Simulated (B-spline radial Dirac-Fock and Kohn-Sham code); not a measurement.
**X-ray scattering factor of Md³⁷⁺**

System: the Md³⁷⁺ ion in the configuration [Kr] 4d10 4f14 5s2 5p2.

Calculated with a radial finite-basis atomic code, using Dirac-Fock orbitals of the configuration average with a finite nucleus. f₀ is the Fourier transform of the spherical electron density, S the Waller-Hartree incoherent function, and s = sin θ/λ.

| s (Å⁻¹) | f₀ | S |
| --- | --- | --- |
| 0 | 64.000 | 0.000 |
| 0.05 | 63.911 | 0.076 |
| 0.1 | 63.647 | 0.300 |
| 0.15 | 63.211 | 0.667 |
| 0.2 | 62.609 | 1.165 |
| 0.25 | 61.849 | 1.782 |
| 0.3 | 60.944 | 2.500 |
| 0.35 | 59.904 | 3.302 |
| 0.4 | 58.743 | 4.172 |
| 0.45 | 57.476 | 5.092 |
| 0.5 | 56.118 | 6.048 |
| 0.6 | 53.191 | 8.015 |
| 0.7 | 50.082 | 9.993 |
| 0.8 | 46.901 | 11.935 |
| 0.9 | 43.739 | 13.817 |
| 1 | 40.671 | 15.631 |
| 1.1 | 37.750 | 17.374 |
| 1.2 | 35.011 | 19.045 |
| 1.4 | 30.148 | 22.170 |
| 1.6 | 26.121 | 25.018 |
| 1.8 | 22.871 | 27.622 |
| 2 | 20.296 | 30.035 |
| 2.5 | 16.066 | 35.487 |
| 3 | 13.656 | 40.178 |
| 3.5 | 11.900 | 43.954 |
| 4 | 10.323 | 46.861 |
| 5 | 7.652 | 50.952 |
| 6 | 5.968 | 53.797 |

f₀ starts at the number of electrons, 64, and has fallen to half at s ≈ 1.32 Å⁻¹. The sum of ⟨r²⟩ over the electrons is 4.813 bohr².
